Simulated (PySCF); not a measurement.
PySCF input for C2H4N, SMILES [CH2]N=C, multiplicity 2, CAM-B3LYP/def2-TZVPD. Geometry optimised at PBE0-D3(BJ)/def2-TZVP. The isomer is the one that the SMILES or the coordinates give; other isomers of the formula were not compared.

```python
import numpy as np
from pyscf import gto, scf, dft, lo
from pyscf.data import radii
from pyscf.prop.polarizability import uks as pol

mol = gto.M(
    atom='''
    C    -0.00000000    1.13274470    0.15495202
    N     0.00000000    0.00000000   -0.50864854
    C    -0.00000000   -1.13274470    0.15495202
    H     0.00000001    1.16902117    1.24918455
    H    -0.00000000    2.06487342   -0.39862677
    H     0.00000000   -2.06487343   -0.39862677
    H     0.00000000   -1.16902117    1.24918455
    ''',
    basis='def2-TZVPD',
    charge=0,
    spin=1,
    max_memory=1600,
    verbose=4,
)
mf = dft.UKS(mol, xc='cam-b3lyp').density_fit(auxbasis='def2-universal-jkfit')
mf.grids.level = 3
mf.conv_tol = 1e-10
mf.max_cycle = 100
mf.kernel()
fine, coarse = mf.grids, dft.Grids(mol).set(level=1).build(with_non0tab=True)
for _ in range(3):  # follow internal instabilities
    mf.grids = coarse
    mo, _, stable, _ = mf.stability(return_status=True, nroots=4)
    mf.grids = fine
    if stable:
        break
    mf.kernel(mf.make_rdm1(mo, mf.mo_occ))
mf.analyze()

# [left out here: the lines that compute and print the populations, bond orders and multipoles]
```

Log of the run:

```
PySCF version 2.14.0

[INPUT] verbose = 4
[INPUT] num. atoms = 7
[INPUT] num. electrons = 23
[INPUT] charge = 0
[INPUT] spin (= nelec alpha-beta = 2S) = 1
[INPUT] symmetry False subgroup None
[INPUT] Mole.unit = angstrom
[INPUT] Symbol           X                Y                Z      unit          X                Y                Z       unit  Magmom
[INPUT]  1 C      0.000000000000   1.132744700000   0.154952020000 AA    0.000000000000   2.140577252053   0.292816880248 Bohr   0.0
[INPUT]  2 N      0.000000000000   0.000000000000  -0.508648540000 AA    0.000000000000   0.000000000000  -0.961206434260 Bohr   0.0
[INPUT]  3 C      0.000000000000  -1.132744700000   0.154952020000 AA    0.000000000000  -2.140577252053   0.292816880248 Bohr   0.0
[INPUT]  4 H      0.000000010000   1.169021170000   1.249184550000 AA    0.000000018897   2.209129845119   2.360616678538 Bohr   0.0
[INPUT]  5 H      0.000000000000   2.064873420000  -0.398626770000 AA    0.000000000000   3.902045245694  -0.753295421220 Bohr   0.0
[INPUT]  6 H      0.000000000000  -2.064873430000  -0.398626770000 AA    0.000000000000  -3.902045264591  -0.753295421220 Bohr   0.0
[INPUT]  7 H      0.000000000000  -1.169021170000   1.249184550000 AA    0.000000000000  -2.209129845119   2.360616678538 Bohr   0.0

nuclear repulsion = 66.6765873207005
number of shells = 59
number of NR pGTOs = 200
number of NR cGTOs = 147
basis = def2-TZVPD
ecp = {}


******** <class 'pyscf.df.df_jk.DFUKS'> ********
method = DFUKS
initial guess = minao
damping factor = 0
level_shift factor = 0
DIIS = <class 'pyscf.scf.diis.CDIIS'>
diis_start_cycle = 1
diis_space = 8
diis_damp = 0
SCF conv_tol = 1e-10
SCF conv_tol_grad = None
SCF max_cycles = 100
direct_scf = False
number electrons alpha = 12  beta = 11
XC library pyscf.dft.libxc version 7.1.2
    S. Lehtola, C. Steigemann, M. J. T. Oliveira, and M. A. L. Marques,  SoftwareX 7, 1–5 (2018)
XC functionals = cam-b3lyp
[...]
spin_pop of  1 N 4f+0     -0.00001
spin_pop of  1 N 4f+1      0.00000
spin_pop of  1 N 4f+2      0.00003
spin_pop of  1 N 4f+3      0.00001
spin_pop of  2 C 1s       -0.00001
spin_pop of  2 C 2s        0.02876
spin_pop of  2 C 3s       -0.00013
spin_pop of  2 C 4s        0.00005
spin_pop of  2 C 5s        0.00001
spin_pop of  2 C 6s        0.00000
spin_pop of  2 C 2px       0.58546
spin_pop of  2 C 2py       0.01337
spin_pop of  2 C 2pz       0.01380
spin_pop of  2 C 3px       0.00220
spin_pop of  2 C 3py       0.00005
spin_pop of  2 C 3pz       0.00003
spin_pop of  2 C 4px      -0.00002
spin_pop of  2 C 4py      -0.00007
spin_pop of  2 C 4pz      -0.00001
spin_pop of  2 C 3dxy     -0.00043
spin_pop of  2 C 3dyz      0.00008
spin_pop of  2 C 3dz^2    -0.00010
spin_pop of  2 C 3dxz     -0.00000
spin_pop of  2 C 3dx2-y2   -0.00066
spin_pop of  2 C 4dxy      0.00040
spin_pop of  2 C 4dyz      0.00001
spin_pop of  2 C 4dz^2    -0.00002
spin_pop of  2 C 4dxz      0.00002
spin_pop of  2 C 4dx2-y2    0.00001
spin_pop of  2 C 5dxy      0.00057
spin_pop of  2 C 5dyz      0.00003
spin_pop of  2 C 5dz^2     0.00002
spin_pop of  2 C 5dxz      0.00002
spin_pop of  2 C 5dx2-y2   -0.00000
spin_pop of  2 C 4f-3     -0.00012
spin_pop of  2 C 4f-2      0.00003
spin_pop of  2 C 4f-1      0.00000
spin_pop of  2 C 4f+0      0.00005
spin_pop of  2 C 4f+1      0.00005
spin_pop of  2 C 4f+2     -0.00004
spin_pop of  2 C 4f+3      0.00003
spin_pop of  3 H 1s       -0.01809
spin_pop of  3 H 2s       -0.00009
spin_pop of  3 H 3s        0.00009
spin_pop of  3 H 2px       0.00071
spin_pop of  3 H 2py       0.00002
spin_pop of  3 H 2pz       0.00001
spin_pop of  3 H 3px       0.00029
spin_pop of  3 H 3py       0.00002
spin_pop of  3 H 3pz      -0.00004
spin_pop of  4 H 1s       -0.01996
spin_pop of  4 H 2s       -0.00011
spin_pop of  4 H 3s        0.00009
spin_pop of  4 H 2px       0.00105
spin_pop of  4 H 2py       0.00001
spin_pop of  4 H 2pz       0.00003
spin_pop of  4 H 3px       0.00052
spin_pop of  4 H 3py      -0.00001
spin_pop of  4 H 3pz       0.00001
spin_pop of  5 H 1s       -0.01996
spin_pop of  5 H 2s       -0.00011
spin_pop of  5 H 3s        0.00009
spin_pop of  5 H 2px       0.00105
spin_pop of  5 H 2py       0.00001
spin_pop of  5 H 2pz       0.00003
spin_pop of  5 H 3px       0.00052
spin_pop of  5 H 3py      -0.00001
spin_pop of  5 H 3pz       0.00001
spin_pop of  6 H 1s       -0.01809
spin_pop of  6 H 2s       -0.00009
spin_pop of  6 H 3s        0.00009
spin_pop of  6 H 2px       0.00071
spin_pop of  6 H 2py       0.00002
spin_pop of  6 H 2pz       0.00001
spin_pop of  6 H 3px       0.00029
spin_pop of  6 H 3py       0.00002
spin_pop of  6 H 3pz      -0.00004
 ** Mulliken Spin Density (per atom)  **
spin density of  0 C =      0.64345
spin density of  1 N =     -0.21602
spin density of  2 C =      0.64345
spin density of  3 H =     -0.01706
spin density of  4 H =     -0.01837
spin density of  5 H =     -0.01837
spin density of  6 H =     -0.01706
 ** Mulliken pop alpha/beta on meta-lowdin orthogonal AOs **
 ** Mulliken pop       alpha | beta **
pop of  0 C 1s        0.99994 | 0.99995
pop of  0 C 2s        0.52888 | 0.50012
pop of  0 C 3s        0.00242 | 0.00254
pop of  0 C 4s        0.00070 | 0.00066
pop of  0 C 5s        0.00026 | 0.00026
pop of  0 C 6s        0.00009 | 0.00009
pop of  0 C 2px       0.76910 | 0.18364
pop of  0 C 2py       0.51315 | 0.49978
pop of  0 C 2pz       0.54439 | 0.53059
pop of  0 C 3px       0.00221 | 0.00001
pop of  0 C 3py       0.00278 | 0.00273
pop of  0 C 3pz       0.00295 | 0.00292
pop of  0 C 4px       0.00004 | 0.00006
pop of  0 C 4py       0.00060 | 0.00068
pop of  0 C 4pz       0.00021 | 0.00021
pop of  0 C 3dxy      0.00053 | 0.00096
pop of  0 C 3dyz      0.00126 | 0.00118
pop of  0 C 3dz^2     0.00116 | 0.00126
pop of  0 C 3dxz      0.00006 | 0.00006
pop of  0 C 3dx2-y2    0.00104 | 0.00170
pop of  0 C 4dxy      0.00041 | 0.00001
pop of  0 C 4dyz      0.00026 | 0.00026
pop of  0 C 4dz^2     0.00019 | 0.00020
pop of  0 C 4dxz      0.00005 | 0.00002
pop of  0 C 4dx2-y2    0.00007 | 0.00005
pop of  0 C 5dxy      0.00057 | 0.00000
pop of  0 C 5dyz      0.00064 | 0.00060
pop of  0 C 5dz^2     0.00031 | 0.00030
pop of  0 C 5dxz      0.00002 | 0.00000
pop of  0 C 5dx2-y2    0.00010 | 0.00010
pop of  0 C 4f-3      0.00022 | 0.00034
pop of  0 C 4f-2      0.00003 | 0.00000
pop of  0 C 4f-1      0.00005 | 0.00004
pop of  0 C 4f+0      0.00045 | 0.00040
pop of  0 C 4f+1      0.00005 | 0.00000
pop of  0 C 4f+2      0.00034 | 0.00038
pop of  0 C 4f+3      0.00012 | 0.00009
pop of  1 N 1s        0.99996 | 0.99996
pop of  1 N 2s        0.66799 | 0.67744
pop of  1 N 3s        0.00525 | 0.00496
pop of  1 N 4s        0.00031 | 0.00034
pop of  1 N 5s        0.00031 | 0.00032
pop of  1 N 6s        0.00019 | 0.00017
pop of  1 N 2px       0.44462 | 0.62849
pop of  1 N 2py       0.55182 | 0.56945
pop of  1 N 2pz       0.80854 | 0.81614
pop of  1 N 3px       0.00000 | 0.00017
pop of  1 N 3py       0.00241 | 0.00243
pop of  1 N 3pz       0.00352 | 0.00321
pop of  1 N 4px       0.00000 | 0.00000
pop of  1 N 4py       0.00010 | 0.00012
pop of  1 N 4pz       0.00010 | 0.00010
pop of  1 N 3dxy      0.00128 | 0.00000
pop of  1 N 3dyz      0.00237 | 0.00239
pop of  1 N 3dz^2     0.00072 | 0.00088
pop of  1 N 3dxz      0.00110 | 0.00142
pop of  1 N 3dx2-y2    0.00162 | 0.00156
pop of  1 N 4dxy      0.00015 | 0.00000
pop of  1 N 4dyz      0.00029 | 0.00027
pop of  1 N 4dz^2     0.00010 | 0.00010
pop of  1 N 4dxz      0.00001 | 0.00002
pop of  1 N 4dx2-y2    0.00042 | 0.00043
pop of  1 N 5dxy      0.00114 | 0.00000
pop of  1 N 5dyz      0.00010 | 0.00010
pop of  1 N 5dz^2     0.00038 | 0.00035
pop of  1 N 5dxz      0.00003 | 0.00004
pop of  1 N 5dx2-y2    0.00025 | 0.00025
pop of  1 N 4f-3      0.00017 | 0.00019
pop of  1 N 4f-2      0.00001 | -0.00000
pop of  1 N 4f-1      0.00005 | 0.00005
pop of  1 N 4f+0      0.00014 | 0.00015
pop of  1 N 4f+1      0.00000 | 0.00000
pop of  1 N 4f+2      0.00049 | 0.00046
pop of  1 N 4f+3      0.00010 | 0.00009
pop of  2 C 1s        0.99994 | 0.99995
pop of  2 C 2s        0.52888 | 0.50012
pop of  2 C 3s        0.00242 | 0.00254
pop of  2 C 4s        0.00070 | 0.00066
pop of  2 C 5s        0.00026 | 0.00026
pop of  2 C 6s        0.00009 | 0.00009
pop of  2 C 2px       0.76910 | 0.18364
pop of  2 C 2py       0.51315 | 0.49978
pop of  2 C 2pz       0.54439 | 0.53059
pop of  2 C 3px       0.00221 | 0.00001
pop of  2 C 3py       0.00278 | 0.00273
pop of  2 C 3pz       0.00295 | 0.00292
pop of  2 C 4px       0.00004 | 0.00006
pop of  2 C 4py       0.00060 | 0.00068
pop of  2 C 4pz       0.00021 | 0.00021
pop of  2 C 3dxy      0.00053 | 0.00096
pop of  2 C 3dyz      0.00126 | 0.00118
pop of  2 C 3dz^2     0.00116 | 0.00126
pop of  2 C 3dxz      0.00006 | 0.00006
pop of  2 C 3dx2-y2    0.00104 | 0.00170
pop of  2 C 4dxy      0.00041 | 0.00001
pop of  2 C 4dyz      0.00026 | 0.00026
pop of  2 C 4dz^2     0.00019 | 0.00020
pop of  2 C 4dxz      0.00005 | 0.00002
pop of  2 C 4dx2-y2    0.00007 | 0.00005
pop of  2 C 5dxy      0.00057 | 0.00000
pop of  2 C 5dyz      0.00064 | 0.00060
pop of  2 C 5dz^2     0.00031 | 0.00030
pop of  2 C 5dxz      0.00002 | 0.00000
pop of  2 C 5dx2-y2    0.00010 | 0.00010
pop of  2 C 4f-3      0.00022 | 0.00034
pop of  2 C 4f-2      0.00003 | 0.00000
pop of  2 C 4f-1      0.00005 | 0.00004
pop of  2 C 4f+0      0.00045 | 0.00040
pop of  2 C 4f+1      0.00005 | 0.00000
pop of  2 C 4f+2      0.00034 | 0.00038
pop of  2 C 4f+3      0.00012 | 0.00009
pop of  3 H 1s        0.44155 | 0.45963
pop of  3 H 2s        0.00210 | 0.00219
pop of  3 H 3s        0.00132 | 0.00123
pop of  3 H 2px       0.00073 | 0.00002
pop of  3 H 2py       0.00033 | 0.00031
pop of  3 H 2pz       0.00055 | 0.00054
pop of  3 H 3px       0.00030 | 0.00001
pop of  3 H 3py       0.00056 | 0.00055
pop of  3 H 3pz       0.00014 | 0.00017
pop of  4 H 1s        0.42076 | 0.44072
pop of  4 H 2s        0.00262 | 0.00273
pop of  4 H 3s        0.00145 | 0.00135
pop of  4 H 2px       0.00105 | 0.00000
pop of  4 H 2py       0.00057 | 0.00056
pop of  4 H 2pz       0.00052 | 0.00049
pop of  4 H 3px       0.00052 | 0.00000
pop of  4 H 3py       0.00082 | 0.00083
pop of  4 H 3pz       0.00045 | 0.00044
pop of  5 H 1s        0.42076 | 0.44072
pop of  5 H 2s        0.00262 | 0.00273
pop of  5 H 3s        0.00145 | 0.00135
pop of  5 H 2px       0.00105 | 0.00000
pop of  5 H 2py       0.00057 | 0.00056
pop of  5 H 2pz       0.00052 | 0.00049
pop of  5 H 3px       0.00052 | 0.00000
pop of  5 H 3py       0.00082 | 0.00083
pop of  5 H 3pz       0.00045 | 0.00044
pop of  6 H 1s        0.44155 | 0.45963
pop of  6 H 2s        0.00210 | 0.00219
pop of  6 H 3s        0.00132 | 0.00123
pop of  6 H 2px       0.00073 | 0.00002
pop of  6 H 2py       0.00033 | 0.00031
pop of  6 H 2pz       0.00055 | 0.00054
pop of  6 H 3px       0.00030 | 0.00001
pop of  6 H 3py       0.00056 | 0.00055
pop of  6 H 3pz       0.00014 | 0.00017
In total            12.00000 | 11.00000
 [note: PySCF takes these on meta-Lowdin orbitals]
 ** Mulliken atomic charges   ( Nelec_alpha | Nelec_beta ) **
charge of  0C =     -0.10783  (     3.37564      2.73219 )
charge of  1N =     -0.20809  (     3.49603      3.71206 )
charge of  2C =     -0.10783  (     3.37564      2.73219 )
charge of  3H =      0.08777  (     0.44758      0.46465 )
charge of  4H =      0.12411  (     0.42876      0.44713 )
charge of  5H =      0.12411  (     0.42876      0.44713 )
charge of  6H =      0.08777  (     0.44758      0.46465 )
Dipole moment(X, Y, Z, Debye):  0.00000,  0.00000,  1.57000
Mulliken charges [-0.2906 -0.3713 -0.2906  0.2065  0.2697  0.2697  0.2065] spin [ 0.645  -0.2329  0.645  -0.0139 -0.0147 -0.0147 -0.0139]
lowdin charges [-0.0642 -0.113  -0.0642  0.0647  0.056   0.056   0.0647] spin [0.4523 0.0132 0.4523 0.0182 0.0229 0.0229 0.0182]
meta_lowdin charges [-0.1078 -0.2081 -0.1078  0.0878  0.1241  0.1241  0.0878] spin [ 0.6434 -0.216   0.6434 -0.0171 -0.0184 -0.0184 -0.0171]
bond order C1-N2: Mayer 1.211, Wiberg (Lowdin) 2.128
bond order C1-C3: Mayer 0.052, Wiberg (Lowdin) 0.606
bond order N2-C3: Mayer 1.211, Wiberg (Lowdin) 2.128
bond order C1-H4: Mayer 0.941, Wiberg (Lowdin) 0.879
bond order N2-H4: Mayer 0.017, Wiberg (Lowdin) 0.207
bond order C1-H5: Mayer 0.913, Wiberg (Lowdin) 0.919
bond order N2-H5: Mayer -0.025, Wiberg (Lowdin) 0.223
bond order H4-H5: Mayer 0.001, Wiberg (Lowdin) 0.124
bond order N2-H6: Mayer -0.025, Wiberg (Lowdin) 0.223
bond order C3-H6: Mayer 0.913, Wiberg (Lowdin) 0.919
bond order N2-H7: Mayer 0.017, Wiberg (Lowdin) 0.207
bond order C3-H7: Mayer 0.941, Wiberg (Lowdin) 0.879
bond order H6-H7: Mayer 0.001, Wiberg (Lowdin) 0.124
dipole / D [0.   0.   1.57] traceless quadrupole (Buckingham) / D A [[-2.649  0.     0.   ]
 [ 0.     4.525 -0.   ]
 [ 0.    -0.    -1.876]]
ESP charges [ 0.042  -0.3997  0.042   0.0734  0.0845  0.0845  0.0734]
Isotropic polarizability 36.847225807
Polarizability anisotropy 24.4219836616
```

Self-consistency was reached.

Cost: very roughly 90 core-seconds.
